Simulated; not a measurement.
Geometry optimisation, RHF/def2-SVP.

Input file:

```yaml
crystal:
  periodic: [false, false, false]
  atoms:
    - { symbol: W, position_ang: [0.181524, -0.256135, -0.392489] }
    - { symbol: Cl, position_ang: [0.254034, 0.26847, 3.165826] }
    - { symbol: F, position_ang: [1.858341, 0.500907, -0.063246] }
    - { symbol: F, position_ang: [-0.429407, 1.414579, 0.140009] }
    - { symbol: F, position_ang: [-1.227678, -0.810351, 0.651111] }
    - { symbol: Cl, position_ang: [-0.269478, -2.312572, -1.450386] }
    - { symbol: F, position_ang: [0.534181, 0.204599, -2.14027] }
    - { symbol: Si, position_ang: [1.622674, -1.926959, 0.839427] }
    - { symbol: H, position_ang: [0.771105, -2.932198, 1.492269] }
    - { symbol: H, position_ang: [2.514793, -2.475275, -0.19215] }
    - { symbol: H, position_ang: [2.42231, -1.193061, 1.827826] }
    - { symbol: H, position_ang: [1.0676, -0.772005, 3.186974] }
basis:
  gaussian: { orbitals: def2-SVP }
hamiltonian:
  xc: hf
relax:
  f_tol: 0.03
  max_steps: 50
```

Command:

```bash
$ dft run input.yaml --threads 4 --pin off --max-ram 5120MiB --backend cpu --events-out ev --progress --plain --runs-dir out
```

Problem. Where does it end, and by what steps?

Solution. It did not converge within its limit. The force dipped under the threshold on the way, but the program's further checks kept it going. After 49 steps the energy has fallen by 0.522 eV; H12 moved furthest, 1.98 Å.

```tsv
step	energy less start (eV)	largest force component (eV/Å)	accepted
0	0.0000	1.394	yes
2	-0.2777	0.726	yes
4	-0.3594	0.392	yes
6	-0.4089	0.098	yes
8	-0.4209	0.303	yes
10	-0.4266	0.046	yes
12	-0.4281	0.066	yes
14	-0.4282	0.381	no
16	-0.4322	0.134	yes
18	-0.4304	0.159	no
20	-0.4340	0.132	yes
22	-0.4352	0.176	yes
24	-0.4376	0.094	yes
26	-0.4410	0.056	yes
28	-0.4494	0.077	yes
30	-0.4595	0.070	yes
32	-0.4626	0.082	yes
34	-0.4686	0.634	yes
36	-0.4653	1.154	no
38	-0.4938	0.340	yes
40	-0.4974	0.689	yes
42	-0.5035	0.670	no
44	-0.5120	0.196	no
46	-0.5180	0.123	yes
48	-0.5216	0.239	yes
49	-0.5175	0.595	no
```

```xyz
12
Properties=species:S:1:pos:R:3
W 0.198 -0.326 -0.323
Cl 0.733 0.237 3.907
F 1.923 0.380 -0.233
F -0.247 1.245 0.582
F -0.793 -1.026 1.084
Cl -0.650 -2.204 -1.432
F 0.233 0.323 -2.053
Si 1.859 -2.214 0.475
H 1.106 -3.408 0.871
H 2.724 -2.408 -0.698
H 2.517 -1.543 1.602
H -0.305 0.656 3.283
```

The run took 2.6 min on 4 threads of Arm Neoverse V2 (shared host), peak memory 0.54 GiB.
